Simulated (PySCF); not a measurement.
## Telling isomers of C6H12OSi2 apart by NMR

Computational details: structure optimised with GFN2-xTB, PBE0/pcSseg-1 with gauge-including orbitals, in PySCF 2.14.0 with density-fitted response routines (averaged over atoms made equivalent by symmetry, fast rotation or ring inversion, gas phase, a single conformation, no relativistic terms).

Chemical shifts δ = σref − σ; 1H and 13C vs TMS, all at this level. Where no couplings were computed, multiplicities follow the n + 1 count of equivalent neighbours, and m marks all less simple cases (inequivalent or close neighbours, rings, F or P nearby). Shifts are as computed. Against solution values, carbons near 30 ppm lie about +3 ppm off and those near 130 ppm about +5 ppm. Of 1309 compounds with measured shifts, 239 miss one by over three times the rms of a fit or turn the order of signals round; such compounds aren't used in these exercises.

(1) Tabulate the signals of `CCC1=C(CC=O)[SiH2][SiH2]1`, `CC1=C2[SiH2]O[SiH2][C@H]2CC1` and their relative energies.

(2) What is the quickest way to tell CCC1=C(CC=O)[SiH2][SiH2]1 from CC1=C2[SiH2]O[SiH2][C@H]2CC1?

Answers

(1) 
| SMILES | carbon types | δC | δH | E rel. (kcal/mol) |
| --- | --- | --- | --- | --- |
| CCC1=C(CC=O)[SiH2][SiH2]1 | 2×C 1×CH 2×CH2 1×CH3 | 197.7, 189.9, 156.9, 54.3, 28.7, 16.1 | 9.87 (t, 1H), 4.78 (m, 2H), 4.71 (m, 2H), 3.43 (d, 2H), 2.58 (q, 2H), 1.18 (t, 3H) | 71.1 |
| CC1=C2[SiH2]O[SiH2][C@H]2CC1 | 2×C 1×CH 2×CH2 1×CH3 | 161.9, 143.8, 48.0, 44.5, 32.0, 22.0 | 5.45 (m, 1H), 5.34 (m, 1H), 5.27 (m, 1H), 4.86 (m, 1H), 2.84 (m, 1H), 2.83 (m, 1H), 2.45 (m, 1H), 2.04 (m, 1H), 2.00 (s, 3H), 1.81 (m, 1H) | 0.0 |

Energies are electronic energies at PBE0/pcSseg-1 on these geometries, without zero-point or thermal terms, each for the one conformer computed, which needn't be the lowest.

(2) Both give the same number of carbon signals, with the same numbers of each carbon type, so the positions decide. The first has an aldehyde carbonyl carbon (CH) at 197.7 ppm, the second an allylic sp3 CH bonded to Si at 44.5 ppm. Their most deshielded carbons lie at 197.7 and 161.9 ppm. In the proton spectra the most deshielded non-exchanging signals are 9.87 (t, 1H) and 5.45 (m, 1H).

Of two timed runs behind this (PBE0/pcSseg-1 NMR shielding; inputs of 21 atoms), the shorter took 1.9 min of wall time and the longer 2.6 min, on one thread of Arm Neoverse N1 or Intel Xeon at 2.5 GHz. The hosts were shared with other jobs.
